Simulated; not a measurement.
An input meant for Cs2I2 (charge 0, singlet).

```yaml
crystal:
  periodic: [false, false, false]
  atoms:
    - {symbol: Cs, position_ang: [-0.976783, 0.657501, -1.948108]}
    - {symbol: Cs, position_ang: [-0.976783, 0.607501, -2.248108]}
    - {symbol: I, position_ang: [-0.850905, 2.271559, 0.983253]}
    - {symbol: I, position_ang: [0.850925, -2.271481, -0.983638]}
basis:
  gaussian: {orbitals: def2-TZVPD, nuclear_model: gaussian}
hamiltonian: {xc: {name: HF}}
output: {forces: true}
```

```sh
$ dft run in.yaml --threads 4 --pin off --events-out ev --progress --plain --max-ram 3916MiB
```

It prints (some lines left out):

```
Functional definition: HF
  name "HF"
  cite "Fock, Z. Phys. 61, 126 (1930) doi:10.1007/BF01340294"
  parent pbe
  exchange = exact_x
  correlation = 0
1638 factors; integrals over basis functions are off by at most 1.2e-4 eV
mean field evaluation 1: about -14367.9316 eV, gradient 4.3e1 eV
mean field evaluation 2: about -14372.7225 eV, gradient 4.5e1 eV
mean field evaluation 4: about -14379.9436 eV, gradient 1.8e1 eV
mean field evaluation 8: about -14381.8110 eV, gradient 2.3e0 eV
mean field evaluation 16: about -14382.4377 eV, gradient 3.3e-1 eV
mean field evaluation 32: about -14360.8298 eV, gradient 3.8e1 eV
mean field evaluation 64: about -14381.1280 eV, gradient 1.1e1 eV
mean field evaluation 96: about -14382.4182 eV, gradient 8.4e-1 eV
mean field evaluation 128: about -14380.0850 eV, gradient 2.5e0 eV
mean field evaluation 160: about -14380.3713 eV, gradient 2.2e0 eV
mean field evaluation 192: about -14380.2773 eV, gradient 8.6e0 eV
mean field evaluation 224: about -14377.6871 eV, gradient 3.9e0 eV
mean field evaluation 256: about -14382.4469 eV, gradient 1.4e-1 eV
a density is far from that of the atoms, so the factors are made again for it
1698 factors; integrals over basis functions are off by at most 1.2e-4 eV
mean field evaluation 288: about -14382.4300 eV, gradient 7.5e-1 eV
mean field -14382.44817672 eV, -528.5452217208 hartree, gradient 1.9e-5 eV, S^2 0.000000; 0 other end points of the search recorded, 0 dependent functions left out
the calculation of the forces begins
reference -14382.44817672 eV, -528.5452217208 hartree; 34, 34 occupied and 148, 148 virtual orbitals, 1698 factors
Total energy: -14382.44817672 eV, -528.5452217208 hartree
Atom 0 at    -0.976783     0.657501    -1.948108 Å, force     0.355120  2028.250164 12188.221188 eV/Å
Atom 1 at    -0.976783     0.607501    -2.248108 Å, force     0.442113 -2028.672526 -12185.926473 eV/Å
Atom 2 at    -0.850905     2.271559     0.983253 Å, force     0.006742    -0.923505    -1.942493 eV/Å
Atom 3 at     0.850925    -2.271481    -0.983638 Å, force    -0.803974     1.345866    -0.352222 eV/Å
Dipole moment:    -0.700068     0.913202    -0.640652 e Å
```

(1) Something in this input is off. What?

Results:

(1) One atom was put on top of another. Self-consistency was reached. The result belongs to that input, not to the species as meant.

Cost: the calculation behind this (4 atoms in its input) took 13 s of wall time on 4 threads of Arm Neoverse V2. The host was shared with other jobs. The program was a development build.
